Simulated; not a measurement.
Polarisabilities and homonuclear dispersion coefficients (atomic units). All-electron calculation, scalar-relativistic Kohn-Sham, LB94 model potential, spin-polarised, spherical densities, finite nucleus; open shells are filled with parallel spins first (spin-orbit coupling, left out, can overturn this in heavy ions); Fermi nuclear charge, rms radius of each element as measured or else 0.836 A^(1/3) + 0.57 fm. Program: a radial shooting solver on a logarithmic mesh with Libxc functionals. Response by self-consistent Sternheimer equations with the Hartree and adiabatic LDA kernel, the relativistic mass of each level held fixed and spin-orbit coupling left out. For heavy and open-shell atoms this level of theory can miss by tens of per cent. "Uncoupled" leaves out the induced potential. Quadrupole and octupole values are given only where no p, d or f shell is open.

species      configuration  alpha1 (bohr^3)  alpha1, uncoupled     C6  recommended alpha1
Mn+           [Ar] 3d5 4s1            22.47              31.45  106.8                   -
Tc3+              [Kr] 4d4            5.529              7.939  25.44                   -
In       [Kr] 4d10 5s2 5p1            50.82              76.74  467.2            65 +/- 4
La            [Xe] 5d1 6s2            151.0              289.0   2454          215 +/- 20
La2+              [Xe] 5d1            15.05              21.32  106.0                   -
Te+      [Kr] 4d10 5s2 5p3            21.80              34.94  182.3                   -

Recommended values: Schwerdtfeger and Nagle, table of static dipole polarisabilities (2023 update), measured or computed.

Run times: 6 timed runs behind this took 0.88 to 3.4 s of wall time each (median 1.3 s), on one thread (processor not recorded).
